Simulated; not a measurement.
Correlation energies from several functionals, in hartree. Species: Hg [Hg]; Sr2+ [Kr]; Kr3+ [Ar] 3d10 4s2 4p3; Bh [Rn] 5f14 6d5 7s2. Calculated with a radial shooting solver on a logarithmic mesh with Libxc functionals: non-relativistic Kohn-Sham, PBE, spin-polarised, spherical densities, point nucleus. Every spin shell is full or empty, so the densities are truly spherical. Functionals are evaluated on that one density, not self-consistently.

functional,Hg,Sr2+,Kr3+,Bh
PW92,-8.3220,-3.3794,-3.0856,-11.543
PZ,-8.3288,-3.3775,-3.0796,-11.554
Wigner,-4.3261,-1.9264,-1.6971,-5.7123
Chachiyo,-8.2303,-3.3321,-3.0401,-11.424
PBE,-4.9026,-1.8158,-1.6290,-6.9788
PBEsol,-5.4878,-2.0723,-1.8655,-7.7625
LYP,-4.3443,-1.7931,-1.6224,-5.9078
PW91,-5.2576,-1.9713,-1.7747,-7.4601
AM05,-7.8407,-3.1271,-2.8541,-10.947
SCAN,-4.9442,-1.8053,-1.6334,-7.0509
B95,-6.0735,-2.1996,-1.9797,-8.7275
Tao-Mo,-4.7931,-1.7379,-1.5580,-6.8544

Timing: 4 timed runs behind this needed 0.19 to 0.39 s of wall time each, on one thread (processor not recorded).
